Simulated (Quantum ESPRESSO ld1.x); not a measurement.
The numbers below are computed, except where a source is named.
These are the eigenvalues of the occupied orbitals of an atom or ion with whole-number occupations (hartree). Code: ld1.x of Quantum ESPRESSO 7.5. Model: Dirac Kohn-Sham, relativistic LDA (MacDonald-Vosko exchange, VWN5 correlation), spin-unpolarised, spherical densities, point nucleus.

orbital  eigenvalue
1s1/2    -5547.8661
2s1/2    -1246.2241
2p1/2    -1213.1102
2p3/2     -988.4360
3s1/2     -464.9226
3p1/2     -451.2599
3p3/2     -394.0498
3d3/2     -375.5412
3d5/2     -364.1805

Which element is it, and in what charge state? The configuration may be excited. Open shells, if any, fill j = l - 1/2 first.

Answer. Z = 101, mendelevium, charge +76: Md76+ in [Ar] 3d7. The list shows which subshells hold electrons but not how many an open one holds; the 1s level, -5547.9 hartree, gives Z - s = 105.3 by -(Z - s)^2/2, which with screening and relativity narrows Z to a few neighbours, and the depths of the outer levels then fix element, charge and occupations together.

Time and hardware: the run behind this took 0.64 s (wall time) on one thread of Intel Xeon at 2.6 GHz. The host was shared, so the time is rough.
